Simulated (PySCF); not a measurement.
Field gradients at the hydrogen positions

C₃H₆F₂Si.
Cartesian coordinates in Å at the GFN2-xTB level; atoms count from 1:
```xyz
12
C3H6F2Si angstrom
C      2.0297   -0.5708    0.2199
C      0.8477   -0.5853   -0.3662
F      0.3704   -1.7631   -0.8510
C     -0.1031    0.5352   -0.5608
Si    -1.7010    0.3051    0.4610
F     -2.5747    1.6317    0.1834
H      2.6181   -1.4653    0.3126
H      2.4354    0.3398    0.6165
H      0.3892    1.4705   -0.2977
H     -0.3718    0.5854   -1.6191
H     -2.5165   -0.7984   -0.0132
H     -1.4223    0.3144    1.8887
```

Level: PBE0/pcSseg-1 (PySCF, non-relativistic); Q(2H) = 0.00286 b; rigid geometry, the same for H and D, with no vibrational averaging.

**Question.** Rank these positions by the coupling χzz of a deuteron there, largest first.
A. H9 (methylene hydrogen)
B. H7 (vinylic hydrogen)
C. H10 (methylene hydrogen)
D. H12 (Si–H hydrogen)

**Answer.** B (230 kHz), A (209 kHz), C (205 kHz), D (110 kHz).

**Question.** Tabulate Vzz, the asymmetry η and χzz = 234.96 MHz × Q × Vzz for every hydrogen position.

**Answer.** 
| atom | bonded to | bond length (Å) | Vzz (au) | η | χzz (kHz) |
| --- | --- | --- | --- | --- | --- |
| H7 | C1 | 1.075 | 0.3428 | 0.07 | 230 |
| H8 | C1 | 1.073 | 0.3460 | 0.08 | 232 |
| H9 | C4 | 1.089 | 0.3117 | 0.04 | 209 |
| H10 | C4 | 1.093 | 0.3051 | 0.03 | 205 |
| H11 | Si5 | 1.452 | 0.1656 | 0.01 | 111 |
| H12 | Si5 | 1.455 | 0.1637 | 0.01 | 110 |

**Question.** Average by the element that carries the hydrogen.

**Answer.** on C: 219 kHz over 4 positions, mean bond length 1.082 Å; on Si: 111 kHz over 2 positions, mean bond length 1.453 Å.

**Question.** Give the 2H NMR doublet splittings at H10 for a magnetic field along the z, y and x axes of the gradient: 3χ/2, 3χ(1 + η)/4, 3χ(1 − η)/4.

**Answer.** With |χ| = 205.1 kHz and η = 0.033: 308, 159 and 149 kHz, to first order and without motion.

One conformer (not necessarily the lowest) at the GFN2-xTB geometry, without solvent, vibrations or thermal averaging. GFN2-xTB bond lengths can be off by several hundredths of an ångström, more for odd bonds, and the gradients follow them. The small basis limits the accuracy of the gradients.

These values come from a run that also computed NMR shieldings. Hardware: Intel Xeon at 2.70 GHz, one thread, no GPU, shared host with 64 logical CPUs at a one-minute load of 61. Cost: 19 s, 0.68 GiB resident at most.
